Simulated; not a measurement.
Starting geometry of a relaxation: [Ti(OH)3]+ (intended: SMILES [OH][Ti+]([OH])[OH]), all coordinates scaled by 0.88.

```xyz
7

Ti     0.0032    -0.0210     0.0026
O      1.3371    -0.2331    -0.5651
H      2.0949    -0.3484    -0.9225
O     -0.3837    -0.6443     1.2733
H     -0.6311    -0.9750     2.0133
O     -0.9523     0.8544    -0.6834
H     -1.4681     1.3674    -1.1180
```
Charge +1, spin multiplicity 1.

Q: Does this structure survive relaxation with PBE/def2-TZVP, restricted, and what comes out?

A: After 15 energy evaluations the energy has fallen by 8.85 eV and the intended bonds are there. The end point (C3): minimum.

Final geometry:
```xyz
7

Ti    -0.1864    -0.4221    -0.2678
O      1.4410    -0.2171    -0.8773
H      2.3993    -0.2556    -0.6953
O     -0.2709    -0.9128     1.4097
H     -0.6842    -0.7856     2.2848
O     -1.2843     0.8714    -0.6963
H     -1.4145     1.7217    -1.1575
```

Bonds are judged by distance (1.2 times the sum of covalent radii, 1.32 for bridging hydrogen, 1.5 where pieces are held stiffly; atoms across a flat four-ring of two O, N, S or halogen bridges, and doubly bridged s-block atoms, are not joined).
